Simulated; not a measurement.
Ti(NEt2)F3 (C4H10F3NTi). The state is a singlet with charge 0. Geometry r2SCAN-D4/def2-SVP, basis def2-TZVP.

```json
{"run": "A", "HOMO (eV)": "-5.92", "LUMO (eV)": "-2.92"}
{"run": "B", "HOMO (eV)": "-6.25", "LUMO (eV)": "-2.95"}
{"run": "C", "HOMO (eV)": "-7.32", "LUMO (eV)": "-2.01"}
{"run": "D", "HOMO (eV)": "-6.00", "LUMO (eV)": "-3.03"}
{"run": "E", "HOMO (eV)": "-9.58", "LUMO (eV)": "0.29"}
```

Q: The runs used PBE, PBE0, r2SCAN, revPBE, ωB97M-V. Estimate which is which.

A: A revPBE (0 % exact exchange); B r2SCAN (0 % exact exchange); C PBE0 (25 % exact exchange); D PBE (0 % exact exchange); E ωB97M-V (range-separated). Exact exchange lowers occupied and raises empty levels; among semilocal functionals meta-GGAs tend to open the gap a little, and such runs are hard to tell apart. The gap grows from 2.97 eV (PBE) to 9.87 eV (ωB97M-V).

Time and hardware: 5 timed runs behind this (inputs of 19 atoms) needed 6.5 to 34 s of wall time each (median 14 s), on 4 threads of Arm Neoverse V2. The hosts were shared with other jobs. The program was a development build.
